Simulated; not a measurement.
Values are calculated unless marked as measured or tabulated.
All-electron atom: neutral polonium in [Hg] 6p4 (the NIST ground configuration). Level of theory: scalar-relativistic Kohn-Sham, BLYP, spin-unpolarised, spherical densities, finite nucleus; Fermi nuclear charge, rms radius 5.5628 fm (a radial shooting solver on a logarithmic mesh with Libxc functionals).

Local quantities along the radius. ELF = 1/(1 + alpha^2) is the electron localisation function; alpha = (tau - tau_W)/tau_unif compares the Pauli kinetic energy density with that of the uniform gas; -r V(r) is the screened charge that the Kohn-Sham potential presents (atomic units). tau is taken from the large components.

r (bohr),ELF,alpha,-r V(r)
0.001105,0.999,0.02292,83.43
0.001497,0.999,0.02592,83.20
0.002045,0.999,0.03079,82.89
0.002772,0.999,0.03859,82.47
0.003757,0.997,0.05207,81.92
0.005132,0.994,0.07810,81.16
0.006956,0.983,0.1306,80.19
0.009427,0.941,0.2501,78.94
0.01288,0.769,0.5478,77.27
0.01745,0.449,1.109,75.20
0.02384,0.341,1.390,72.53
0.03232,0.547,0.9093,69.35
0.0438,0.736,0.5986,65.47
0.05983,0.631,0.7640,60.68
0.08109,0.358,1.341,55.23
0.1099,0.527,0.9473,49.14
0.1501,0.709,0.6413,42.30
0.2035,0.378,1.282,35.25
0.278,0.452,1.102,27.97
0.3767,0.718,0.6264,21.23
0.5106,0.477,1.047,15.45
0.6975,0.374,1.294,10.76
0.9453,0.663,0.7128,7.216
1.291,0.496,1.008,4.505
1.75,0.363,1.324,2.774
2.372,0.551,0.9019,1.708
3.241,0.595,0.8252,1.046
4.392,0.351,1.360,0.6776
5.952,0.077,3.461,0.4474
8.132,0.004,15.76,0.2588

On this mesh the ELF has minima near r = 0.024, 0.081, 0.24, 0.60, 1.8 bohr, which separate the shells, and maxima near 0.044 (0.74), 0.15 (0.71), 0.38 (0.72), 0.95 (0.66), 2.8 (0.61).

Self-consistent cycle (total energy in hartree, residual of the potential): 1: -22182.18053, 9e+00; 2: -22186.26354, 4e+00; 3: -22186.67077, 9e-01; 4: -22186.52869, 1e-01; 5: -22186.53474, 2e-02; 6: -22186.54129, 5e-03; 7: -22186.54133, 2e-03; 8: -22186.54132, 3e-04; 9: -22186.54132, 1e-04; 10: -22186.54132, 1e-05; 11: -22186.54132, 1e-05; 12: -22186.54132, 2e-07; 13: -22186.54132, 4e-08; 14: -22186.54132, 1e-08.

Timing: the calculation behind this took 0.15 s (wall time) on one thread of Arm Neoverse V2. The host was shared, so the time is rough.
